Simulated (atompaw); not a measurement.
**Reading a pseudo-wave (Th)**

Columns: radius, all-electron u(r) and pseudo u(r) of the 6s shell (level -58.80 eV) of thorium in the configuration [Xe] 4f14 5d10 5f0 6s2 6p6 6d2 7s0 7p0; PBE, scalar-relativistic, PAW (atompaw) scheme, atompaw 4.2.0.5.

```tsv
r (bohr)	all-electron	pseudo
0.115	-0.2663	0.0368
0.231	0.3362	0.0741
0.346	0.1238	0.1113
0.462	-0.3861	0.1490
0.577	-0.5468	0.1868
0.692	-0.3654	0.2247
0.808	-0.0194	0.2630
0.923	0.3361	0.3006
1.038	0.6261	0.3375
1.154	0.8269	0.3733
1.269	0.9392	0.4066
1.385	0.9807	0.4368
1.500	0.9691	0.4625
1.615	0.9217	0.4823
1.731	0.8514	0.4951
1.846	0.7701	0.4991
1.962	0.6840	0.4933
2.077	0.6000	0.4769
2.192	0.5204	0.4499
2.308	0.4467	0.4128
2.423	0.3810	0.3684
2.538	0.3228	0.3200
2.654	0.2716	0.2714
2.769	0.2278	0.2278
2.885	0.1899	0.1899
3.000	0.1580	0.1580
```

(1) How many radial nodes do the two functions have?

(2) At about which radius was the pseudo-wave matched?

(3) Is the pseudo-wave norm-conserving?

Results:

(1) The all-electron 6s function has n − l − 1 = 5 (the table is too coarse to show those close to the nucleus); the pseudo-wave has 0, since the states of the same l below it are removed with the core.

(2) 2.75 bohr, where the columns begin to agree (steps of 0.12 bohr).

(3) No, it belongs to a PAW set: the norm inside the radius is not constrained, and the difference is carried by the augmentation charge.

Timing: the atompaw run behind this took 12 s (wall time) on one thread (processor not recorded).
